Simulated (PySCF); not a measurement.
Isomers of C5H8N2Si, one GFN2-xTB conformer each. Single-point energies are computed at PBE0/pcSseg-1 (PySCF, gas phase, no added dispersion term), electronic only.

Question: Rank them by PBE0/pcSseg-1 energy, lowest first (kJ/mol).
A. `[SiH3:1][NH:2][c:3]1[cH:4][cH:5][cH:6][n:7][cH:8]1` with Si1–N2–C3–C4 -179°
B. `[CH:1]#[C:2][CH2:3][NH:4][CH2:5][SiH2:6][C:7]#[N:8]` with C2–C3–N4–C5 -78°, C3–N4–C5–Si6 65°, N4–C5–Si6–C7 44°
C. `[CH:1]#[C:2][CH2:3][Si@@:4]([CH3:5])([NH2:6])[C:7]#[N:8]` with C2–C3–Si4–C5 -173°, C3–Si4–N6–H 40° and -176°
D. `[N:1]#[C:2][CH2:3][CH2:4][C@H:5]([SiH3:6])[C:7]#[N:8]` with C2–C3–C4–C5 64°, C3–C4–C5–Si6 -175°
E. `[CH2:1]=[CH:2][c:3]1[cH:4][n:5][n:6]([SiH3:7])[cH:8]1` with C1–C2–C3–C4 180°
F. `[CH2:1]=[N:2][SiH2:3][n:4]1[cH:5][cH:6][cH:7][cH:8]1` with C1–N2–Si3–N4 128°, N2–Si3–N4–C5 47°
G. `c1(C)nncc([SiH3])c1`
H. `Cc1cnncc1[SiH3]`

Answer: A (0.0), F (38.5), C (84.0), E (106.4), D (128.3), G (141.6), H (146.1), B (296.2).

As drawn, the lowest has an aromatic ring, which the highest lacks; the highest has a C≡N group, a C≡C bond and an Si–C bond, which the lowest lacks. Neighbours about 10 kJ/mol apart or less (Cc1cc([SiH3])cnn1 and Cc1cnncc1[SiH3]) can change places with a better method, another conformer or zero-point energy. GFN2-xTB itself gives, in the same order: 0.0, 51.9, 374.1, 87.3, 252.8, 159.2, 158.4, 432.3. Both levels put the same isomer lowest; measured from each level's own lowest isomer, the values differ by up to 290.1 kJ/mol (C#CC[Si@@](C)(N)C#N: 374.1 against 84.0).

Which frontier levels, dipoles and rotational constants go with these structures?

| SMILES | HOMO (eV, PBE0/pcSseg-1) | LUMO (eV) | dipole (D) | A, B, C (MHz) |
| --- | --- | --- | --- | --- |
| [SiH3]Nc1cccnc1 | -6.32 | -0.60 | 3.28 | 4884, 1030, 859.1 |
| C=N[SiH2]n1cccc1 | -6.05 | -1.15 | 2.98 | 4482, 1040, 936.4 |
| C#CC[Si@@](C)(N)C#N | -7.70 | -0.13 | 3.83 | 2028, 1297, 1031 |
| C=Cc1cnn([SiH3])c1 | -6.41 | -0.59 | 1.87 | 4890, 968.8, 816.4 |
| N#CCC[C@H]([SiH3])C#N | -9.01 | -0.19 | 4.27 | 2380, 1044, 863.6 |
| Cc1cc([SiH3])cnn1 | -6.55 | -1.56 | 3.99 | 3579, 1149, 883.1 |
| Cc1cnncc1[SiH3] | -6.56 | -1.61 | 4.55 | 2881, 1479, 994.5 |
| C#CCNC[SiH2]C#N | -6.73 | -0.39 | 3.38 | 1987, 1505, 1098 |

Cost: 8 timed runs behind this (PBE0/pcSseg-1 NMR shielding; inputs of 16 atoms) took 19 to 74 s of wall time each (median 38 s), on one thread of various Arm Neoverse and Intel Xeon processors (where recorded). Some hosts were shared, so the times are rough.
